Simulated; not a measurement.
Species: Hg7+. Configuration: [Xe] 4f14 5d5.

All-electron calculation, Dirac Kohn-Sham, PBE, spin-unpolarised, spherical densities, finite nucleus; open shells are shared between the two j in proportion to 2j + 1; Fermi nuclear charge, rms radius 5.4648 fm. Program: a radial shooting solver on a logarithmic mesh with Libxc functionals.

Energy parts (eV):
total: -534545.43
kinetic: 616292.18
electron-nucleus: -1340381.59
Hartree: 199607.53
exchange-correlation: -10063.56

Orbitals (lengths in bohr, moments of r in powers of bohr):
| orbital | occ. | eigenvalue (eV) | <r^4> |
|---|---|---|---|
| 1s1/2 | 2 | -83105.35 | 3.998e-07 |
| 2s1/2 | 2 | -14807.93 | 0.00005791 |
| 2p1/2 | 2 | -14216.40 | 0.00003430 |
| 2p3/2 | 4 | -12268.82 | 0.00005385 |
| 3s1/2 | 2 | -3596.286 | 0.002100 |
| 3p1/2 | 2 | -3328.824 | 0.001826 |
| 3p3/2 | 4 | -2897.369 | 0.002546 |
| 3d3/2 | 4 | -2452.989 | 0.001682 |
| 3d5/2 | 6 | -2360.519 | 0.001858 |
| 4s1/2 | 2 | -874.7478 | 0.04676 |
| 4p1/2 | 2 | -759.8450 | 0.04968 |
| 4p3/2 | 4 | -655.6021 | 0.06846 |
| 4d3/2 | 4 | -467.4044 | 0.08074 |
| 4d5/2 | 6 | -447.9509 | 0.08889 |
| 5s1/2 | 2 | -222.6503 | 1.101 |
| 4f5/2 | 6 | -205.6241 | 0.1478 |
| 4f7/2 | 8 | -201.4030 | 0.1559 |
| 5p1/2 | 2 | -183.7495 | 1.454 |
| 5p3/2 | 4 | -164.0311 | 2.001 |
| 5d3/2 | 2 | -108.0103 | 4.226 |
| 5d5/2 | 3 | -105.3053 | 4.617 |
| 6s1/2 | 0 | -84.4577 | 20.61 |
| 6p1/2 | 0 | -72.3999 | 29.43 |
| 6p3/2 | 0 | -67.7776 | 37.34 |

The highest occupied level is 5d5/2 at -105.31 eV. For comparison, the ionisation energy in NIST's Atomic Spectra Database is 114 eV (theoretical). In exact Kohn-Sham theory the highest level is minus the ionisation energy, but local and semilocal functionals leave it too shallow, through self-interaction and a potential that decays too fast; potentials with the right tail come closer. The electron density at the nucleus is 2.324e+06 e/bohr^3. The density falls to 0.001 e/bohr^3 at r = 2.68 bohr.

Beside tabulated values, note that spin-unpolarised runs miss the spin-polarisation part of the exchange energy of open shells.

Run time: the calculation behind this needed 0.21 s on one thread (processor not recorded).
